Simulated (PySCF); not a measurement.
Ge(F)2(Me)2 (C2H6F2Ge), SMILES [CH3][Ge]([CH3])([F])[F]. Heavy atoms are numbered as in [CH3:1][Ge:2]([CH3:3])([F:4])[F:5]. Hydrogens are named by the atom that carries them.

Coordinates come from a B3LYP-D3(BJ)/def2-SVP optimisation.

Computed with HF/def2-TZVP run with PySCF.

ESP charges are fitted to the potential on shells at 1.4 to 2.0 van der Waals radii. Atomic charges (e), one atom of each kind:

```
atom      ESP fit  Mulliken  Löwdin    IAO  meta-Löwdin
--------  -------  --------  ------  -----  -----------
C1 (CH3)    -0.87     -0.52   -0.46  -0.69            …
Ge2          1.34      1.17    0.59   1.68            …
F4          -0.46     -0.49   -0.21  -0.60            …
H on C1      0.21      0.14    0.12   0.15            …
```

Task: What belongs in the gaps? (Estimate from the structure and the level; the computed values follow.)

Result: 
- C1 (CH3), meta-Löwdin: -0.56
- Ge2, meta-Löwdin: 1.55
- F4, meta-Löwdin: -0.59
- H on C1, meta-Löwdin: 0.12
